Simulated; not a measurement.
Two isomers of CH6BNO: A = `BNCO`, B = `CB(N)O`.

Calculated with an electronic-structure code (gas phase, PBE0-D4/def2-TZVP geometries, no zero-point term in ΔE). CBS: MP2 limit from def2 TZ/QZ plus the TZ coupled-cluster correction, frozen cores. This one scheme is used for every species. DFT in def2-TZVPP. B3LYP here is the variant with VWN-RPA as its local correlation; programs differ in this. Each species was taken in one conformer, which may not be the lowest.

(1) Which isomer does CCSD(T)/CBS put lower? Give the gap. (An estimate is asked.)

(2) Give E(B) − E(A) in kcal/mol with B3LYP, B2PLYP, PBE-D4, PBE0-D4, r2SCAN-D4, BLYP-D4, MP2/def2-TZVPP. (Best estimate.)

(3) Does the order hold for the free energy at 298.15 K (harmonic terms from PBE0-D4)? (An estimate is asked.)

Largest T1 diagnostic: 0.012.

Results:

(1) The calculation gave: B, by 59.7 kcal/mol.

(2) The program gave: B3LYP -58.5, B2PLYP -59.2, PBE-D4 -57.7, PBE0-D4 -59.0, r2SCAN-D4 -60.6, BLYP-D4 -57.3, MP2/def2-TZVPP -60.7. None reverses the order clearly.

(3) Computed: Yes: G(B) − G(A) = -59.7 kcal/mol, for one conformer each.

Leaving LDA and LC-ωPBE aside and taking each functional with its dispersion term where it has one, the values, not all of them listed here, spread over 5.2 kcal/mol, from B97M-V to revPBE-D4. LDA lies −1.0 kcal/mol from PBE without D4. At CCSD(T), def2-SVP lies +2.6 kcal/mol from the extrapolated value and def2-TZVPP +0.9 kcal/mol.

Wall-clock times of runs on species here (10 atoms): revPBE-D4/def2-TZVPP single point (2 runs), 1.7 to 2.1 s each; LC-wPBE/def2-TZVPP single point (2 runs), 2.6 to 2.8 s each; B97M-V/def2-TZVPP single point (2 runs), 6.5 to 9.5 s each; PBE0-D4/def2-TZVP vibrational analysis (2 runs), 1.9 to 2.7 min each. They ran on 2 threads of Arm Neoverse V1 (where recorded). Some hosts were shared, so the times are rough. The program was a development build.
